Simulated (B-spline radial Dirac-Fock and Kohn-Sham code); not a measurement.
## Es¹⁰⁺: scattering cross sections and density moments

System: Es¹⁰⁺, configuration [Xe] 4f14 5d10 5f7 6s2 6p2.

Level of theory: configuration-average Dirac-Fock orbitals; a radial B-spline solver.

```
Sum of ⟨r⟩                          : 36.83 bohr
Sum of ⟨r²⟩                         : 28.09 bohr²
Sum of ⟨1/r⟩                        : 896.43 per bohr
Langevin diamagnetic susceptibility : -22.2 × 10⁻⁶ cm³/mol
Lamb shielding (α²/3)Σ⟨1/r⟩         : 15910 ppm
```

Coherent scattering is the Thomson cross section weighted by f₀², without anomalous dispersion; incoherent scattering is Klein-Nishina weighted by S. The Lamb formula is the non-relativistic shielding expression. Electron correlation is left out.

```
hν (keV)  coherent (b)  incoherent (b)  incoherent per electron (b)
       5          3922           6.168                       0.0693
  8.0478          2953           10.32                        0.116
      10          2495           12.69                        0.143
 17.4793          1463           19.94                        0.224
      30         747.4           26.90                        0.302
      50         364.5           32.30                        0.363
     500         6.908           24.84                        0.279
    1000         1.845           18.52                        0.208
```

Incoherent scattering overtakes coherent scattering between 50 and 500 keV.

Values without a named source are computed, but for edge energies of neutral atoms, which are taken from tables.
